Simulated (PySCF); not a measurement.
C$_{8}$H$_{14}$Pt, charge +1, doublet, at a GFN2-xTB geometry (such geometries of metal compounds can be far from the true shape) (the multiplicity is a formal guess) (core potentials on Pt); DF-M06L/def2-SV(P) in PySCF.

Here is a job for PySCF.
```python
from pyscf import gto, scf, dft

mol = gto.Mole()
mol.atom = '''
    Pt    0.226786    0.126144    0.013157
    C    -1.259284   -1.613390    0.444842
    C    -1.260725   -1.362010   -0.986700
    C    -1.775161   -0.083952   -1.194224
    C    -2.091155    0.477579    0.086837
    C    -1.784147   -0.484645    1.085848
    H    -1.030862   -2.562073    0.905709
    H    -1.039331   -2.096804   -1.744543
    H    -2.010824    0.364985   -2.145641
    H    -2.597879    1.416737    0.250374
    H    -2.021862   -0.399906    2.133589
    C     1.104969    1.149683    1.555036
    H     0.991994    0.570258    2.473819
    H     0.495555    2.060910    1.622402
    H     2.151147    1.420478    1.431199
    C     1.285797    1.224921   -1.349031
    H     0.680472    2.134449   -1.461300
    H     1.300528    0.682105   -2.297312
    H     2.303300    1.498321   -1.078104
    C     1.886196   -1.117161    0.109836
    H     1.816434   -1.766101   -0.766830
    H     1.786979   -1.701483    1.027041
    H     2.846063   -0.607241    0.108653
'''
mol.basis = 'def2-sv(p)'
mol.ecp = {'Pt': 'def2-sv(p)'}
mol.charge = 1
mol.spin = 1
mol.verbose = 4
mol.build()

mf = dft.UKS(mol)
mf.xc = 'm06l'
mf.grids.atom_grid = (30, 110)
mf = mf.density_fit(auxbasis='def2-universal-jkfit')
mf.kernel()
```

What the program printed (banner, timings and long lists left out):

```
PySCF version 2.14.0

[INPUT] verbose = 4
[INPUT] num. atoms = 23
[INPUT] num. electrons = 79
[INPUT] charge = 1
[INPUT] spin (= nelec alpha-beta = 2S) = 1
[INPUT] symmetry False subgroup None
[INPUT] Mole.unit = angstrom
[INPUT] Symbol           X                Y                Z      unit          X                Y                Z       unit  Magmom
[...]
nuclear repulsion = 599.673326870717
number of shells = 87
number of NR pGTOs = 298
number of NR cGTOs = 165
basis = def2-sv(p)
ecp = {'Pt': 'def2-sv(p)'}

******** <class 'pyscf.df.df_jk.DFUKS'> ********
method = DFUKS
initial guess = minao
damping factor = 0
level_shift factor = 0
DIIS = <class 'pyscf.scf.diis.CDIIS'>
diis_start_cycle = 1
diis_space = 8
diis_damp = 0
SCF conv_tol = 1e-09
SCF conv_tol_grad = None
SCF max_cycles = 50
direct_scf = False
number electrons alpha = 40  beta = 39
XC library pyscf.dft.libxc version 7.1.2
    S. Lehtola, C. Steigemann, M. J. T. Oliveira, and M. A. L. Marques,  SoftwareX 7, 1–5 (2018)
XC functionals = m06l
    Y. Zhao and D. G. Truhlar,  J. Chem. Phys. 125, 194101 (2006)
    Y. Zhao and D. G. Truhlar,  J. Chem. Phys. 125, 194101 (2006)
    Y. Zhao and D. G. Truhlar,  Theor. Chem. Acc. 120, 215 (2008)
radial grids:
    Treutler-Ahlrichs [JCP 102, 346 (1995); DOI:10.1063/1.469408] (M4) radial grids

becke partition: Becke, JCP 88, 2547 (1988); DOI:10.1063/1.454033
pruning grids: <function nwchem_prune>
grids dens level: 3
symmetrized grids: False
atomic radii adjust function: <function treutler_atomic_radii_adjust>
User specified grid scheme (30, 110)
small_rho_cutoff = 0
Set gradient conv threshold to 3.16228e-05
tot grids = 56632
init E= -421.359648754243

cycle= 1 E= -430.959924892832  delta_E= -9.6  |g|= 1.35  |ddm|= 7.17
cycle= 2 E= -414.839473499073  delta_E= 16.1  |g|=  4.2  |ddm|= 12.8
cycle= 3 E= -431.659694159363  delta_E= -16.8  |g|= 0.719  |ddm|= 12.7
cycle= 4 E= -431.81034194934  delta_E= -0.151  |g|= 0.549  |ddm|= 1.87
cycle= 5 E= -431.925230749434  delta_E= -0.115  |g|= 0.382  |ddm|= 1.35
cycle= 6 E= -431.997236538598  delta_E= -0.072  |g|= 0.0619  |ddm|= 0.536
cycle= 7 E= -431.999203950899  delta_E= -0.00197  |g|= 0.0264  |ddm|= 0.148
cycle= 8 E= -431.999517742499  delta_E= -0.000314  |g|= 0.0141  |ddm|= 0.0605
cycle= 9 E= -431.999630606068  delta_E= -0.000113  |g|= 0.00326  |ddm|= 0.0242
cycle= 10 E= -431.999635207529  delta_E= -4.6e-06  |g|= 0.00218  |ddm|= 0.00757
cycle= 11 E= -431.999637948631  delta_E= -2.74e-06  |g|= 0.000829  |ddm|= 0.00419
cycle= 12 E= -431.999638348416  delta_E= -4e-07  |g|= 0.000503  |ddm|= 0.00211
cycle= 13 E= -431.999638484589  delta_E= -1.36e-07  |g|= 0.000165  |ddm|= 0.000961
cycle= 14 E= -431.999638485624  delta_E= -1.04e-09  |g|= 0.000177  |ddm|= 0.000487
cycle= 15 E= -431.999638504317  delta_E= -1.87e-08  |g|= 5.48e-05  |ddm|= 0.000321
cycle= 16 E= -431.999638505186  delta_E= -8.69e-10  |g|= 3.79e-05  |ddm|= 0.00011
cycle= 17 E= -431.999638506095  delta_E= -9.09e-10  |g|= 1.18e-05  |ddm|= 8.94e-05
Extra cycle  E= -431.999638505817  delta_E= 2.78e-10  |g|= 2.56e-05  |ddm|= 6.57e-05
converged SCF energy = -431.999638505817  <S^2> = 0.75661215  2S+1 = 2.0066013
```
